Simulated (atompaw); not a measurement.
**fluorine (F): PAW (atompaw) pseudisation with PBEsol, scalar-relativistic reference atom.**

| Item | Value |
| --- | --- |
| Element | F |
| Generator | atompaw 4.2.0.5 |
| Type | PAW |
| Functional | PBEsol |
| Relativity | scalar-relativistic |
| Frozen core | [He] |
| Valence charge | 7 |
| Reference configuration | 2s1.5 2p5.5 |
| Partial waves | 2s (bound): rc 0.60 bohr; 2s channel at 0.15 Ry: rc 0.60 bohr; 2p (bound): rc 2.05 bohr; 2p channel at 0.85 Ry: rc 2.05 bohr; 3d channel at 0.45 Ry: rc 1.90 bohr; 3d channel at 2.25 Ry: rc 1.90 bohr |
| Local potential | troulliermartins scheme with l = 3 at 0 Ry, radius 1.45 bohr |
| Core correction | smooth core density matched at 1.70 bohr |
| Augmentation charge | sinc compensation charge, radius 1.60 bohr; PAW radius 2.05 bohr; waves and projectors: custom polynom2 7 10 vanderbiltortho |

All-electron outer shells of the reference configuration (PBEsol, scalar-relativistic, ld1.x):

```tsv
shell	level (eV)	outermost node (bohr)	outermost maximum (bohr)
1s	-661.47	–	0.11
2s	-29.97	0.24	0.76
2p	-11.27	–	0.71
```

Task: Does this generation succeed?

Result: No. atompaw 4.2.0.5 stopped with "atompaw: The overlap operator has at least one negative eigenvalue!": the overlap operator built from these waves and projectors is not positive definite.

Cost: the atompaw run behind this lasted 1.5 s of wall time on one thread (processor not recorded).
